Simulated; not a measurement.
Reaction (ligand exchange at the Si–O bond): `CO[SiH2][O][GeH3]` + NH₃ → `N[SiH2][O][GeH3]` + CH₃OH

Gas-phase electronic energies from the program, PBE0-D4/def2-TZVP geometries. CCSD(T)/CBS is the MP2 limit (def2-TZVPP, def2-QZVPP) plus CCSD(T) − MP2 in def2-TZVPP, frozen cores. This one scheme is used for every species. Functionals use def2-TZVPP. For Ge outer-core shells are correlated without core-valence functions, which leaves a few kJ/mol of doubt a bond. Scalar relativity is left out up to krypton. Each species was taken in one conformer, which may not be the lowest.

Is it downhill or uphill in electronic energy at CCSD(T)/CBS, and by how much? (Best estimate.)

The calculation gave: Uphill: ΔE = +11.3 kcal/mol.

What do these levels give: PBE-D4, ωB97X-V, B2PLYP, PBE0, MP2/def2-TZVPP, MP2/def2-QZVPP? (Estimate.)

The calculation gave: PBE-D4 10.0, ωB97X-V 11.2, B2PLYP 11.1, PBE0 9.7, MP2/def2-TZVPP 11.5, MP2/def2-QZVPP 11.5 kcal/mol.

Largest T1 diagnostic among the species: 0.012.

The D4 term adds +1.0 kcal/mol with B3LYP and +0.6 kcal/mol with PBE0; it sums over pairs of atoms, weighted by their polarisabilities, and B3LYP, whose exchange is more repulsive, gets the larger term.

B3LYP here is the variant with VWN-RPA as its local correlation; programs differ in this.

Wall times of runs on species here (4 to 13 atoms): PBE0-D4/def2-TZVPP single point (4 runs), 0.46 to 3 s each on 2 to 4 threads, plus one NVIDIA H100 GPU for one of the runs; CCSD(T)/def2-QZVPP single point (2 runs), 10 to 87 s each on 2 threads. They ran on AMD EPYC 7R13 or Arm Neoverse V2 (where recorded). Some hosts and some GPUs were shared with other jobs. The program was a development build.
